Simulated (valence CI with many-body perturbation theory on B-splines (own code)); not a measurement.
**Lr XXII: calculated level list**

Calculated by configuration interaction combined with many-body perturbation theory (CI+MBPT): four valence electrons over a frozen Dirac-Fock core [Xe] 4f14 5d10, a basis of 7 s, 7 p, 7 d, 7 f, 4 g, 2 h functions for each j, with the one-electron correlation potential Σ1 (screened to all orders), the two-electron term Σ2, the three-electron term Σ3, Breit, model QED; selected single and double excitations, second order for the rest, scaled by the run's own slope (own B-spline code, finite nucleus).

No measured spectrum was set against this ion. As an estimate, terms of the open shell hold to a few per cent of their energy, and close levels can change places; configurations with another count of f electrons can be misplaced by thousands of cm⁻¹.

Levels 136 to 180 of 209, with energies above the lowest level, (5f5/2^2 6s^2) J=4. "Leading %" is the weight of the configuration and term that name the level; weights of strongly mixed levels are sums over their largest components and can fall short. In the jj column 3d3/2^4 stands for four electrons in 3d with j = 3/2.

| No. | Configuration | Term | J | E (cm⁻¹) | Leading % | Second component | Leading jj |
| --- | --- | --- | --- | --- | --- | --- | --- |
| 136 | 5f²6s6p | ³G° | 3 | 327000 | 41 | 12 % 5f²6s6p ³F° | 5f5/2 5f7/2 6s 6p1/2 (91 %) |
| 137 | 5f²6s6p | ⁵P° | 1 | 328450 | 40 | 26 % 5f²6s6p ³S° | 5f5/2^2 6s 6p1/2 (57 %) |
| 138 | 5f⁴ | ⁵I | 7 | 328760 | 51 | 42 % 5f⁴ ³L | 5f5/2^2 5f7/2^2 (72 %) |
| 139 | 5f²6s6p | ³H° | 4 | 330310 | 31 | 11 % 5f²6s6p ¹G° | 5f5/2 5f7/2 6s 6p1/2 (92 %) |
| 140 | 5f²6s6p | ³G° | 3 | 332390 | 26 | 11 % 5f²6s6p ³F° | 5f5/2 5f7/2 6s 6p1/2 (92 %) |
| 141 | 5f⁴ | ⁵I | 8 | 333010 | 40 | 39 % 5f⁴ ³M | 5f5/2^2 5f7/2^2 (78 %) |
| 142 | 5f²6s6p | ³I° | 7 | 333500 | 39 | 21 % 5f²6s6p ⁵H° | 5f5/2 5f7/2 6s 6p1/2 (73 %) |
| 143 | 5f²6s6p | ³F° | 2 | 333970 | 26 | 22 % 5f²6s6p ¹D° | 5f5/2 5f7/2 6s 6p1/2 (97 %) |
| 144 | 5f⁴ | ⁵D | 1 | 335010 | 73 | 26 % 5f⁴ ³P | 5f5/2^3 5f7/2 (91 %) |
| 145 | 5f⁴ | ⁵G | 4 | 335300 | 53 | 18 % 5f⁴ ³H | 5f5/2^2 5f7/2^2 (73 %) |
| 146 | 5f⁴ | ³H | 4 | 335910 | 26 | 24 % 5f⁴ ³F | 5f5/2^3 5f7/2 (52 %) |
| 147 | 5f⁴ | ⁵F | 2 | 336800 | 42 | 25 % 5f⁴ ¹D | 5f5/2^2 5f7/2^2 (87 %) |
| 148 | 5f⁴ | ³G | 3 | 337950 | 46 | 24 % 5f⁴ ⁵G | 5f5/2^2 5f7/2^2 (94 %) |
| 149 | 5f²6s6p | ³K° | 6 | 338340 | 38 | 23 % 5f²6s6p ⁵G° | 5f5/2 5f7/2 6s 6p1/2 (61 %) |
| 150 | 5f⁴ | ⁵G | 5 | 338630 | 38 | 19 % 5f⁴ ³G | 5f5/2^2 5f7/2^2 (60 %) |
| 151 | 5f⁴ | ³I | 5 | 339730 | 34 | 32 % 5f⁴ ⁵F | 5f5/2^2 5f7/2^2 (67 %) |
| 152 | 5f⁴ | ³F | 2 | 340130 | 29 | 24 % 5f⁴ ⁵S | 5f5/2^2 5f7/2^2 (77 %) |
| 153 | 5f⁴ | ³P | 1 | 341550 | 62 | 20 % 5f⁴ ⁵F | 5f5/2^2 5f7/2^2 (93 %) |
| 154 | 5f⁴ | ³H | 6 | 342060 | 35 | 32 % 5f⁴ ⁵G | 5f5/2^3 5f7/2 (63 %) |
| 155 | 5f⁴ | ⁵D | 3 | 342070 | 32 | 24 % 5f⁴ ³F | 5f5/2^2 5f7/2^2 (61 %) |
| 156 | 6s²6p² | ³P | 0 | 342850 | 69 | 30 % 6s²6p² ¹S | 6s^2 6p1/2^2 (98 %) |
| 157 | 5f²6s6p | ³F° | 4 | 343710 | 33 | 17 % 5f²6s6p ⁵D° | 5f7/2^2 6s 6p1/2 (92 %) |
| 158 | 5f²6s6p | ³D° | 3 | 345240 | 27 | 19 % 5f²6s6p ⁵D° | 5f5/2 5f7/2 6s 6p1/2 (96 %) |
| 159 | 5f²6s6p | ³F° | 2 | 345280 | 31 | 9 % 5f²6s6p ¹D° | 5f5/2 5f7/2 6s 6p1/2 (83 %) |
| 160 | 5f⁴ | ³M | 9 | 345630 | 69 | 30 % 5f⁴ ³L | 5f5/2^2 5f7/2^2 (99 %) |
| 161 | 5f⁴ | ³L | 8 | 346000 | 65 | 30 % 5f⁴ ¹L | 5f5/2^2 5f7/2^2 (95 %) |
| 162 | 5f⁴ | ³F | 4 | 346420 | 50 | 14 % 5f⁴ ¹G | 5f5/2^2 5f7/2^2 (86 %) |
| 163 | 5f²6s6p | ³D° | 1 | 347220 | 47 | 16 % 5f²6s6p ³P° | 5f5/2 5f7/2 6s 6p1/2 (77 %) |
| 164 | 5f⁴ | ³P | 0 | 347380 | 90 | 9 % 5f⁴ ⁵D | 5f5/2^2 5f7/2^2 (97 %) |
| 165 | 5f⁴ | ³H | 5 | 347410 | 51 | 21 % 5f⁴ ⁵G | 5f5/2^2 5f7/2^2 (76 %) |
| 166 | 5f⁴ | ⁵D | 2 | 347680 | 32 | 21 % 5f⁴ ¹D | 5f5/2^2 5f7/2^2 (74 %) |
| 167 | 5f²6s6p | ³H° | 5 | 347950 | 25 | 25 % 5f²6s6p ³I° | 5f5/2 5f7/2 6s 6p1/2 (86 %) |
| 168 | 5f⁴ | ³F | 2 | 349200 | 30 | 21 % 5f⁴ ⁵D | 5f5/2^2 5f7/2^2 (74 %) |
| 169 | 5f⁴ | ³I | 6 | 350100 | 57 | 29 % 5f⁴ ³H | 5f5/2^2 5f7/2^2 (92 %) |
| 170 | 5f²6s6p | ³H° | 6 | 351010 | 46 | 26 % 5f²6s6p ³I° | 5f5/2 5f7/2 6s 6p1/2 (56 %) |
| 171 | 5f²6s6p | ³P° | 0 | 352540 | 49 | 32 % 5f²6s6p ¹S° | 5f5/2 5f7/2 6s 6p1/2 (94 %) |
| 172 | 5f²6s6p | ⁵D° | 2 | 353420 | 36 | 18 % 5f²6s6p ³P° | 5f5/2 5f7/2 6s 6p1/2 (87 %) |
| 173 | 5f⁴ | ³I | 7 | 354580 | 51 | 28 % 5f⁴ ¹K | 5f5/2^2 5f7/2^2 (88 %) |
| 174 | 5f⁴ | ³F | 3 | 355790 | 35 | 30 % 5f⁴ ³D | 5f5/2^2 5f7/2^2 (66 %) |
| 175 | 5f⁴ | ³H | 6 | 357300 | 47 | 28 % 5f⁴ ¹I | 5f5/2^2 5f7/2^2 (62 %) |
| 176 | 5f⁴ | ³H | 4 | 359180 | 28 | 19 % 5f⁴ ³G | 5f5/2^2 5f7/2^2 (77 %) |
| 177 | 5f⁴ | ³K | 7 | 359650 | 62 | 20 % 5f⁴ ⁵I | 5f5/2 5f7/2^3 (83 %) |
| 178 | 5f⁴ | ³M | 10 | 359760 | 64 | 36 % 5f⁴ ¹N | 5f5/2^2 5f7/2^2 (87 %) |
| 179 | 5f⁴ | ³H | 4 | 361520 | 47 | 16 % 5f⁴ ³G | 5f5/2^2 5f7/2^2 (60 %) |
| 180 | 5f⁴ | ³K | 6 | 361650 | 42 | 38 % 5f⁴ ⁵G | 5f5/2^2 5f7/2^2 (69 %) |

Where two levels of one J and parity lie close, their mixing, g and order are uncertain.

Cost: the run behind this took 7.3 min of wall time on one thread of Intel Xeon at 2.3 GHz. The host was shared with other jobs.
